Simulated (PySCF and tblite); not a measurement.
The numbers below are computed, except where a source is named.
C₆H₁₃FGe, numbered as in [F:1][C@H:2]1[CH2:3][CH2:4][CH2:5][C@H:6]([GeH3:7])[CH2:8]1. Search: ETKDG, UFF, GFN2-xTB, 60 starts; geometries at GFN2-xTB. Weights use PBE0-D3(BJ)/def2-SVP energies plus GFN2-xTB zero-point and thermal terms (modes under about 100 cm⁻¹ blended into free rotors). Symmetry numbers and mirror images are counted. Conformers within 2.5 kcal/mol (GFN2-xTB free energy) were kept, 5 at most. GIAO shieldings: WP04/6-31G*. Shifts are against CFCl3 (¹⁹F) at the same level. Programs: PySCF with density fitting and tblite.

The 6-ring runs over atoms 2–3–4–5–6–8.

```
conformer                     shape  point group  mirror pair  ΔE(DFT)  Δ(G−E) at 250 K  δ F1 (ppm)
        1   6-ring chair (F1 axial)           C1           no     0.00             0.00      -202.7
        2  6-ring chair (Ge7 axial)           C1           no     1.61             0.18      -189.6
```

Energies in kcal/mol; the thermal term leaves out symmetry numbers and mirror images.

Problem. Work out the weights at 250 K and the ¹⁹F shift of F1 under fast exchange.

Solution. RT = 0.497 kcal/mol. Each conformer gets RT ln(σ/g), with σ the rotational symmetry number and g = 2 for a mirror pair: 1: σ = 1, g = 1, G = 0.00 + 0.00 + 0.00 = 0.00, 0.00 above the lowest, exp(−ΔG/RT) = 1.000; 2: σ = 1, g = 1, G = 1.61 + 0.18 + 0.00 = 1.79, 1.79 above the lowest, exp(−ΔG/RT) = 0.027. The sum is 1.027, so the weights are 97.3, 2.7 %. The averaged shift is -202.3 ppm. At 298.15 K it is -202.1 ppm. At 298.15 K the leading conformer alone gives -202.7 ppm and bare DFT energies give -201.9 ppm.

Spin–orbit effects of the heavy atoms on shieldings are missing. Unscaled ¹⁹F shifts at such levels can be off by tens of ppm; differences between conformers or isomers are more reliable.

Cost: the calculation behind this (21 atoms in its input) took 96 s on one thread of Arm Neoverse V2. The host was shared, so the time is rough.
